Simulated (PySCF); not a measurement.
**Ge2H5N**

Ge2H5N is a germylene (divalent Ge1, bonded to 1 Ge + 1 N), neutral, singlet. The structure, one conformer, was relaxed in the gas phase by PBE0-D3(BJ)/def2-SVP. No frequency run checks that it is a minimum.

The strong deshielding of the divalent centre rests on a low-lying excitation, and density functionals tend to overstate it.

SMILES: [NH2][Ge][GeH3]

```xyz
8

Ge   -0.995    1.146    0.601
Ge    0.933   -0.443    0.884
N    -1.282    0.648   -1.121
H     0.721   -1.422    2.064
H     1.175   -1.309   -0.382
H     2.260    0.298    1.177
H    -2.023    1.068   -1.674
H    -0.766   -0.052   -1.647
```
Atoms count from 1 in this order.

Shieldings: GIAO PBE0/pcSseg-2. Shifts are against computed references at the same level: H TMS (σ 31.24 ppm). Core levels by delta-SCF with SCAN, pcX-2 on the ionised atom and pcseg-1 elsewhere, spin-free X2C; from the vacuum level, for chosen atoms.

Question: Give the shieldings and core levels atom by atom.

Answer: 
```json
{"atoms": "Ge1", "bonded to": "1 Ge + 1 N", "σ (ppm)": "422.4", "δ (ppm)": "-", "core level (eV)": "-"}
{"atoms": "Ge2", "bonded to": "1 Ge + 3 H", "σ (ppm)": "1624.2", "δ (ppm)": "-", "core level (eV)": "-"}
{"atoms": "N3", "bonded to": "1 Ge + 2 H", "σ (ppm)": "63.9", "δ (ppm)": "-", "core level (eV)": "1s 404.76"}
{"atoms": "H4 H5 H6", "bonded to": "1 Ge", "σ (ppm)": "27.69", "δ (ppm)": "3.56", "core level (eV)": "-"}
{"atoms": "H7", "bonded to": "1 N", "σ (ppm)": "24.18", "δ (ppm)": "7.06", "core level (eV)": "-"}
{"atoms": "H8", "bonded to": "1 N", "σ (ppm)": "24.27", "δ (ppm)": "6.98", "core level (eV)": "-"}
```

Values are those of this one static structure, with the three H of a rotating XH3 group averaged; atoms that internal rotation interchanges would show their mean in an NMR spectrum.

Question: By CAM-B3LYP/def2-SVPD (TDDFT singlets, Tamm-Dancoff triplets, ionisation by delta-SCF), where does absorption start, and what does vertical ionisation take?

Answer: The lowest singlet lies at 2.87 eV (f 0.005), the strongest of the first 6 at 6.04 eV (f 0.329), the lowest triplet at 2.07 eV; vertical ionisation takes 8.29 eV.

Shieldings and excitations lack spin-orbit coupling, which matters at and next to atoms heavier than Zn.

The 3 runs behind this took 80 s in all, one thread each of Arm Neoverse V1 on a shared host, launched as `OMP_NUM_THREADS=1 python cluster_run.py task.json out`.
